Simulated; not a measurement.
Fm IV, 97 electrons, occupied as [Rn] 5f11.

Calculated with a radial shooting solver on a logarithmic mesh with Libxc functionals: Dirac Kohn-Sham, PBE, spin-unpolarised, spherical densities, finite nucleus; open shells are shared between the two j in proportion to 2j + 1; Fermi nuclear charge, rms radius 5.89 fm (estimated from 0.836 A^(1/3) + 0.57 fm).

Energy parts (hartree):
total: -34879.4583
kinetic: 44889.4900
electron-nucleus: -91959.1947
Hartree: 12750.1824
exchange-correlation: -559.9359

Orbitals (lengths in bohr, moments of r in powers of bohr; <r^-3> diverges for s and p1/2; r(max) is where P^2 peaks; r(90%) holds 90 % of the orbital's charge):
orbital,occ.,eigenvalue (hartree),r(90%),<r^4>,<r^-3>,r(max)
1s1/2,2,-5224.557,0.0225,1.242e-07,-,0.006922
2s1/2,2,-1009.003,0.0789,0.00001609,-,0.04254
2p1/2,2,-977.3993,0.0677,8.904e-06,-,0.02952
2p3/2,4,-762.5586,0.0828,0.00001968,48060,0.03955
3s1/2,2,-262.0855,0.192,0.0005712,-,0.1207
3p1/2,2,-247.2746,0.184,0.0004749,-,0.1110
3p3/2,4,-196.7019,0.212,0.0008437,12370,0.1307
3d3/2,4,-173.3481,0.188,0.0005220,2221,0.09983
3d5/2,6,-163.6302,0.196,0.0006114,1620,0.1049
4s1/2,2,-70.66630,0.400,0.01112,-,0.2676
4p1/2,2,-63.74456,0.400,0.01105,-,0.2626
4p3/2,4,-50.01619,0.454,0.01837,3419,0.2998
4d3/2,4,-39.07526,0.456,0.01836,586.6,0.2864
4d5/2,6,-36.63760,0.471,0.02098,414.9,0.2967
4f5/2,6,-22.22111,0.464,0.01953,107.6,0.2476
4f7/2,8,-21.54404,0.471,0.02080,99.51,0.2520
5s1/2,2,-17.06171,0.800,0.1812,-,0.5444
5p1/2,2,-14.19517,0.830,0.2087,-,0.5551
5p3/2,4,-10.63889,0.945,0.3516,880.3,0.6291
5d3/2,4,-6.43585,1.05,0.5397,129.7,0.6655
5d5/2,6,-5.90862,1.10,0.6284,89.90,0.6886
6s1/2,2,-3.26049,1.76,4.253,-,1.138
6p1/2,2,-2.39239,1.97,6.596,-,1.229
6p3/2,4,-1.81624,2.33,12.87,133.6,1.437
5f5/2,4.71429,-1.31202,1.66,3.535,12.83,0.8127
5f7/2,6.28571,-1.23536,1.72,4.066,11.49,0.8295

The highest occupied level is 5f7/2 at -33.616 eV. The electron density at the nucleus is 1.218e+07 e/bohr^3. Summed over all electrons, <r^2> = 48.17 bohr^2, which gives a Langevin (diamagnetic) susceptibility term of -38.2 x 10^-6 cm^3/mol.

Run time: the calculation behind this took 0.26 s of wall time on one thread of Arm Neoverse N1. The host was shared with other jobs.
